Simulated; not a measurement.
Values are calculated unless marked as measured or tabulated.
Problem. Coulomb parameter of the 5f shell of the protactinium ion Pa3+ in the model configuration [Rn] 5f0.5 7s1.5, as a second difference U = [E(n + 0.25) + E(n - 0.25) - 2 E(n)] / (0.25)^2 with all orbitals relaxed. "Bare": the charge of the atom changes with n. "Screened": the 7s shell takes up the change at fixed total charge, which measures U(5f,5f) + U(7s,7s) - 2 U(5f,7s). Code: a radial shooting solver on a logarithmic mesh with Libxc functionals. Model: Dirac Kohn-Sham, PBE, spin-unpolarised, spherical densities, finite nucleus; open shells are shared between the two j in proportion to 2j + 1; Fermi nuclear charge, rms radius 5.6995 fm. Estimate both.

Solution. U(bare) = 13.936 eV, U(screened by 7s) = 3.787 eV.

Run times: 5 timed runs behind this took 0.21 s of wall time each, on one thread (processor not recorded).
